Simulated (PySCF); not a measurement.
C3H9OSi, charge +1, singlet, geometry from GFN2-xTB (a state made from the parent by changing its charge); DF-PBE0/def2-SVP (PySCF).

The PySCF input:
```python
from pyscf import gto, scf, dft

mol = gto.Mole()
mol.atom = '''
    C     2.19090176   -0.87142099    0.22398018
    O     1.08955479    0.01458566    0.21356373
    Si   -0.45273702    0.16136378   -0.04972448
    C    -0.92834794    1.93863892    0.29234479
    C    -1.51413006   -1.28016632   -0.61479733
    H     2.20341066   -1.48596167   -0.67462738
    H     2.13813902   -1.50946644    1.10565763
    H     3.09467653   -0.26486022    0.26786336
    H    -1.37996895    2.40672912   -0.58092587
    H    -1.65873895    2.00819984    1.09705599
    H    -0.05426394    2.52734936    0.57817808
    H    -1.41579209   -2.13699941    0.05622657
    H    -1.22447893   -1.62162649   -1.61135523
    H    -2.57164617   -1.02145209   -0.65960617
'''
mol.basis = 'def2-svp'
mol.charge = 1
mol.verbose = 4
mol.build()

mf = dft.RKS(mol)
mf.xc = 'pbe0'
mf = mf.density_fit(auxbasis='def2-universal-jkfit')
mf.kernel()
```

Output, abridged:

```
PySCF version 2.14.0

[INPUT] verbose = 4
[INPUT] num. atoms = 14
[INPUT] num. electrons = 48
[INPUT] charge = 1
[INPUT] spin (= nelec alpha-beta = 2S) = 0
[INPUT] symmetry False subgroup None
[INPUT] Mole.unit = angstrom
[INPUT] Symbol           X                Y                Z      unit          X                Y                Z       unit  Magmom
[INPUT]  1 C      2.190901760000  -0.871420990000   0.223980180000 AA    4.140204292228  -1.646747010297   0.423261197531 Bohr   0.0
[INPUT]  2 O      1.089554790000   0.014585660000   0.213563730000 AA    2.058960150808   0.027562902746   0.403576959841 Bohr   0.0
[INPUT]  3 Si    -0.452737020000   0.161363780000  -0.049724480000 AA   -0.855548974252   0.304933350625  -0.093965648886 Bohr   0.0
[INPUT]  4 C     -0.928347940000   1.938638920000   0.292344790000 AA   -1.754323354904   3.663496613223   0.552451587043 Bohr   0.0
[INPUT]  5 C     -1.514130060000  -1.280166320000  -0.614797330000 AA   -2.861291130371  -2.419163738692  -1.161798575814 Bohr   0.0
[INPUT]  6 H      2.203410660000  -1.485961670000  -0.674627380000 AA    4.163842687347  -2.808060587901  -1.274860984333 Bohr   0.0
[INPUT]  7 H      2.138139020000  -1.509466440000   1.105657630000 AA    4.040497164046  -2.852478165822   2.089390108236 Bohr   0.0
[INPUT]  8 H      3.094676530000  -0.264860220000   0.267863360000 AA    5.848091085819  -0.500513277092   0.506188389206 Bohr   0.0
[INPUT]  9 H     -1.379968950000   2.406729120000  -0.580925870000 AA   -2.607763375904   4.548058892815  -1.097790792975 Bohr   0.0
[INPUT] 10 H     -1.658738950000   2.008199840000   1.097055990000 AA   -3.134562327649   3.794947700995   2.073135364414 Bohr   0.0
[INPUT] 11 H     -0.054263940000   2.527349360000   0.578178080000 AA   -0.102543985040   4.775998111495   1.092598222427 Bohr   0.0
[INPUT] 12 H     -1.415792090000  -2.136999410000   0.056226570000 AA   -2.675459299426  -4.038343613257   0.106252818224 Bohr   0.0
[INPUT] 13 H     -1.224478930000  -1.621626490000  -1.611355230000 AA   -2.313929823000  -3.064429942440  -3.045020074086 Bohr   0.0
[INPUT] 14 H     -2.571646170000  -1.021452090000  -0.659606170000 AA   -4.859706950587  -1.930264699465  -1.246475011373 Bohr   0.0

nuclear repulsion = 235.242773248216
number of shells = 59
number of NR pGTOs = 195
number of NR cGTOs = 119
basis = def2-svp
ecp = {}

******** <class 'pyscf.df.df_jk.DFRKS'> ********
method = DFRKS
initial guess = minao
damping factor = 0
level_shift factor = 0
DIIS = <class 'pyscf.scf.diis.CDIIS'>
diis_start_cycle = 1
diis_space = 8
diis_damp = 0
SCF conv_tol = 1e-09
SCF conv_tol_grad = None
SCF max_cycles = 50
direct_scf = False
XC library pyscf.dft.libxc version 7.1.2
    S. Lehtola, C. Steigemann, M. J. T. Oliveira, and M. A. L. Marques,  SoftwareX 7, 1–5 (2018)
XC functionals = pbe0
    C. Adamo and V. Barone,  J. Chem. Phys. 110, 6158 (1999)
    M. Ernzerhof and G. E. Scuseria,  J. Chem. Phys. 110, 5029 (1999)
radial grids:
    Treutler-Ahlrichs [JCP 102, 346 (1995); DOI:10.1063/1.469408] (M4) radial grids

becke partition: Becke, JCP 88, 2547 (1988); DOI:10.1063/1.454033
pruning grids: <function nwchem_prune>
grids dens level: 3
symmetrized grids: False
atomic radii adjust function: <function treutler_atomic_radii_adjust>
small_rho_cutoff = 0
Set gradient conv threshold to 3.16228e-05
Initial guess from minao.
tot grids = 163888
******** <class 'pyscf.df.df.DF'> ********
auxbasis = def2-universal-jkfit
init E= -484.108585295031
  HOMO = -0.369574693997792  LUMO = -0.0952888887134322  gap/eV = 7.46370
cycle= 1 E= -483.543624802945  delta_E= 0.565  |g|= 0.645  |ddm|= 3.53
  HOMO = -0.427631976101236  LUMO = -0.261549522537472  gap/eV = 4.51933
cycle= 2 E= -483.38328381704  delta_E= 0.16  |g|= 1.11  |ddm|= 1.46
  HOMO = -0.519539128517633  LUMO = -0.261799467397169  gap/eV = 7.01345
cycle= 3 E= -483.630573815556  delta_E= -0.247  |g|= 0.161  |ddm|= 0.977
  HOMO = -0.509722859693425  LUMO = -0.251330889738205  gap/eV = 7.03120
cycle= 4 E= -483.63649472073  delta_E= -0.00592  |g|= 0.0344  |ddm|= 0.174
  HOMO = -0.508333175051208  LUMO = -0.250200548174964  gap/eV = 7.02415
cycle= 5 E= -483.636797113338  delta_E= -0.000302  |g|= 0.00511  |ddm|= 0.0321
  HOMO = -0.509040145732937  LUMO = -0.250855752163968  gap/eV = 7.02556
cycle= 6 E= -483.636802980124  delta_E= -5.87e-06  |g|= 0.00125  |ddm|= 0.00555
  HOMO = -0.508901180930195  LUMO = -0.250673330367337  gap/eV = 7.02674
cycle= 7 E= -483.636803384185  delta_E= -4.04e-07  |g|= 0.000248  |ddm|= 0.00142
  HOMO = -0.50894513823304  LUMO = -0.250678218655565  gap/eV = 7.02780
cycle= 8 E= -483.636803399841  delta_E= -1.57e-08  |g|= 7.66e-05  |ddm|= 0.000287
  HOMO = -0.50894870499651  LUMO = -0.250688236144557  gap/eV = 7.02763
cycle= 9 E= -483.636803401357  delta_E= -1.52e-09  |g|= 1.13e-05  |ddm|= 8.23e-05
  HOMO = -0.50894708721171  LUMO = -0.25068725854961  gap/eV = 7.02761
cycle= 10 E= -483.63680340138  delta_E= -2.26e-11  |g|= 2.94e-06  |ddm|= 1.22e-05
  HOMO = -0.508946736013073  LUMO = -0.250687277348649  gap/eV = 7.02760
Extra cycle  E= -483.636803401379  delta_E= 4.55e-13  |g|= 3.75e-06  |ddm|= 5.72e-06
converged SCF energy = -483.636803401379
```
